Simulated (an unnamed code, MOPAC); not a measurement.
Noncovalent pair: CH2O (SMILES C=O) (first 4 atoms) with GeH4 (SMILES [GeH4]); geometry from B3LYP-D3(BJ)/def2-TZVP, rigid monomers moved along the line of their centres of mass till O2···Ge5 is 2.94 Å.
(charge 0, multiplicity 1):
```xyz
9

C      0.39169    -0.27634    -0.19058
O      0.82726     0.51952     0.59447
H     -0.25214    -1.11790     0.12813
H      0.61156    -0.20924    -1.27283
Ge    -0.07746    -0.17601     3.30239
H     -0.64376    -1.15092     2.25641
H     -0.56407     1.24771     3.00952
H      1.45426    -0.23614     3.29889
H     -0.59514    -0.61063     4.68685
```

Monomers are frozen at their geometry in the pair; levels with a basis set take the counterpoise correction.

Correlated levels freeze the cores. Filled d and f shells under p-block atoms count as core. CBS(a, b) extrapolates the correlation energy as X⁻³ and adds the Hartree–Fock energy of set b. The state reached by AM1 isn't checked.

The values were computed with the unnamed code (Gaussian basis) for Hartree–Fock, density functionals and correlated methods; MOPAC for AM1 (differences of heats of formation). Values without a source in brackets are computed.

Problem. Give the interaction energy at the level AM1.

Solution. 1.6 kcal/mol

The unnamed code is a first-principles code.
